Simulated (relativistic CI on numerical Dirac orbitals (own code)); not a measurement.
# Sg86+: computed level list

Calculated at this level of theory: Dirac-Coulomb-Breit CI, KLI orbitals optimised for each configuration, model QED (radiative potential, 1s self-energy scaled to tabulated hydrogen-like ionisation energies), unscaled Slater integrals (own radial code, finite nucleus).

Configurations in the expansion (outside the closed core [Ne]): 3s²3p⁶3d², 3s²3p⁵3d³, 3s3p⁶3d³, 3s²3p⁶3d4s, 3s²3p⁶3d4p, 3s²3p⁶3d4d, 3s²3p⁵3d²4s, 3s²3p⁶3d4f, 3s²3p⁵3d²4p, 3s²3p⁶4s², 3s²3p⁵3d²4d, 3p⁶3d⁴, 3p⁵3d⁵, 3p⁵3d⁴4s. Double excitations out of closed p, d and f shells are left out; levels of such configurations are missing from the list, as are those of other unlisted configurations, and high levels can miss mixing partners. These lack a partner that the ground configuration has and come out too high: 3s²3p⁵3d²4p, 3s²3p⁵3d²4d.

The lowest level is 3s²3p⁶3d² ³F2, with 69 % of that term; Hund's rules for 3s²3p⁶3d² give ³F with J = 2, in agreement.

```
No.  Configuration  Term  J   E (Ry)    %  Landé g  Lifetime (s)
  1      3s²3p⁶3d²    ³F  2    0.000   69    0.761              
  2      3s²3p⁶3d²    ³P  0    3.031   63               1.77e-02
  3      3s²3p⁶3d²    ³F  3   29.104  100    1.055      1.79e-09
  4      3s²3p⁶3d²    ³P  2   30.332   50    1.143      3.93e-09
  5      3s²3p⁶3d²    ¹G  4   30.665   77    1.028      3.57e-06
  6      3s²3p⁶3d²    ³P  1   31.070  100    1.475      2.80e-09
  7     3p⁵3d³(2D)   ³D°  2   32.703   28    1.050      3.00e-11
  8     3p⁵3d³(2D)   ³P°  1   33.617   25    1.025      1.63e-11
  9     3p⁵3d³(2D)   ³F°  3   33.797   26    1.036      6.12e-11
 10     3p⁵3d³(2D)   ³P°  0   33.867   53               7.88e-06
 11      3s²3p⁶3d²    ³F  4   59.111   77    1.167      1.40e-09
 12      3s²3p⁶3d²    ¹D  2   60.264   48    1.178      1.37e-09
 13     3p⁵3d³(4F)   ⁵F°  3   60.619   37    1.229      3.64e-11
 14     3p⁵3d³(4F)   ⁵G°  4   61.221   33    1.159      7.87e-11
 15     3p⁵3d³(2P)   ³P°  2   61.480   22    1.342      4.76e-11
 16     3p⁵3d³(2G)   ³H°  6   61.849   41    1.077      2.94e-02
 17     3p⁵3d³(4F)   ⁵D°  2   62.004   38    1.208      1.19e-11
 18     3p⁵3d³(2F)   ³G°  5   62.028   34    1.109      3.63e-11
 19     3p⁵3d³(4F)   ⁵D°  1   62.084   39    0.981      1.51e-11
 20     3p⁵3d³(4F)   ³G°  3   62.297   42    1.037      3.66e-11
 21     3p⁵3d³(2H)   ³H°  4   62.301   26    1.023      3.32e-11
 22     3p⁵3d³(4F)   ⁵D°  0   62.359   42               3.26e-11
 23     3p⁵3d³(4F)   ³G°  4   63.012   37    1.071      9.39e-11
 24      3s²3p⁶3d²    ¹S  0   63.146   63               1.19e-09
 25     3p⁵3d³(4P)   ³D°  2   63.339   34    1.190      2.93e-11
 26     3p⁵3d³(2P)   ³S°  1   63.496   31    1.615      1.04e-11
 27     3p⁵3d³(2G)   ³G°  3   63.584   27    1.096      1.83e-11
 28     3p⁵3d³(2G)   ¹H°  5   63.835   33    1.041      8.22e-11
 29     3p⁵3d³(2D)   ³F°  4   65.639   48    1.186      7.35e-11
 30     3p⁵3d³(2D)   ³P°  2   66.159   26    1.131      9.96e-13
 31     3p⁵3d³(2H)   ³G°  3   66.983   50    0.899      1.57e-13
 32     3p⁵3d³(4P)   ³D°  1   67.029   47    0.692      1.48e-13
 33     3p⁵3d³(4F)   ³F°  2   67.284   46    0.869      1.62e-13
 34     3p⁵3d³(2D)   ³D°  3   67.492   42    1.167      1.14e-12
 35     3p⁵3d³(2F)   ³D°  1   70.404   34    1.004      1.32e-13
 36     3p⁵3d³(4F)   ⁵F°  4   89.845   35    1.230      9.17e-11
 37     3p⁵3d³(4F)   ⁵G°  5   90.271   51    1.198      2.16e-11
 38     3p⁵3d³(4F)   ⁵G°  6   90.610   47    1.157      1.76e-09
 39     3p⁵3d³(2D)   ³D°  2   90.759   31    1.149      3.99e-11
 40     3p⁵3d³(2H)   ³I°  7   91.248  100    1.115      4.91e-09
 41     3p⁵3d³(4F)   ³G°  5   91.616   37    1.135      3.51e-11
 42     3p⁵3d³(2H)   ³G°  3   91.718   24    1.133      2.92e-12
 43     3p⁵3d³(2D)   ³F°  4   91.736   29    1.193      8.65e-12
 44     3p⁵3d³(2D)   ³P°  1   91.860   60    1.477      1.73e-11
 45     3p⁵3d³(2P)   ³D°  2   91.933   32    1.372      2.16e-12
 46     3p⁵3d³(2D)   ³D°  3   92.522   40    1.258      8.60e-12
 47     3p⁵3d³(2H)   ³H°  6   92.807   70    1.091      4.77e-09
 48     3p⁵3d³(4F)   ³F°  4   92.829   44    1.136      9.74e-13
 49     3p⁵3d³(2F)   ³G°  5   93.054   66    1.112      1.39e-12
 50     3p⁵3d³(2F)   ³F°  3   93.166   45    1.206      1.62e-12
 51     3p⁵3d³(2F)   ¹G°  4   93.196   36    1.121      1.09e-12
 52     3p⁵3d³(4P)   ³D°  1   93.278   54    0.793      2.57e-11
 53     3p⁵3d³(2D)   ³P°  0   94.033   74               3.17e-10
 54     3p⁵3d³(2F)   ³F°  2   94.202   41    0.937      7.10e-12
 55     3p⁵3d³(4F)   ³G°  3   94.601   24    1.163      4.57e-13
 56     3p⁵3d³(2F)   ³F°  4   95.136   44    1.115      8.01e-13
 57     3p⁵3d³(2H)   ¹H°  5   95.693   45    1.053      3.93e-13
 58     3p⁵3d³(2D)   ¹D°  2   95.755   25    1.246      2.94e-13
 59     3p⁵3d³(2D)   ³D°  1   96.633   42    1.016      2.87e-12
 60     3p⁵3d³(4P)   ³D°  2   96.650   54    1.144      1.52e-13
 61     3p⁵3d³(2D)   ³F°  3   96.823   37    1.060      4.91e-13
 62     3p⁵3d³(2G)   ³F°  3   97.204   33    1.030      1.49e-13
 63     3p⁵3d³(4P)   ³S°  1   97.527   23    1.311      1.34e-13
 64     3p⁵3d³(2D)   ³D°  2   97.583   45    1.055      5.35e-13
 65     3p⁵3d³(2H)   ¹G°  4   97.739   51    1.016      1.19e-13
 66     3p⁵3d³(2D)   ³D°  2   98.062   49    1.065      1.52e-13
 67     3p⁵3d³(2D)   ¹F°  3   98.578   46    1.046      1.33e-13
 68     3p⁵3d³(2D)   ³P°  0   98.669   87               1.40e-13
 69     3p⁵3d³(2F)   ³D°  1   98.687   42    1.121      1.32e-13
 70     3p⁵3d³(2G)   ³H°  6  119.987   46    1.197      9.60e-10
```

Energies count from the lowest computed level; ° marks odd parity; lifetimes are radiative, by E1, M1, E2, M2, E3 decay to levels of this space only. Percentages are summed over parent terms; the parents shown are those of the largest component, closed shells are left out there.

The mean weight of the leading LS term, summed over parents, in these 70 levels is 46 %, and that of the leading jj configuration (from the same eigenvectors) 100 %, so jj coupling describes them better and the LS labels are nominal.

At this charge energies of transitions that change n are usually good to better than 1 %, and those within a shell (Δn = 0) to a few per cent.

LS names give the leading component of a level, which can be under half, so a name can repeat, a term be missing and a line seem to break the LS rules.

Timing: the run behind this took 0.72 s of wall time on one thread of Intel Xeon 6975P-C (Granite Rapids). The host was shared with other jobs.
